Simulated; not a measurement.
Trial structure: BeH2 (intended: SMILES [BeH2]), all coordinates scaled by 0.88.

```xyz
3

Be     0.0008    -0.0002     0.0000
H      0.4774    -0.6178     0.8094
H     -0.4782     0.6180    -0.8094
```
Charge 0, spin multiplicity 1.

Method: PBE/def2-TZVP, restricted as run.

After 5 energy evaluations the energy has fallen by 21.8 kcal/mol and the intended bonds are there. The end point (D∞h): minimum.

Final geometry:
```xyz
3

Be     0.0000     0.0000     0.0000
H      0.5707    -0.7381     0.9668
H     -0.5707     0.7381    -0.9668
```

Bonds are judged by distance (1.2 times the sum of covalent radii, 1.32 for bridging hydrogen, 1.5 where pieces are held stiffly; atoms across a flat four-ring of two O, N, S or halogen bridges, and doubly bridged s-block atoms, are not joined).
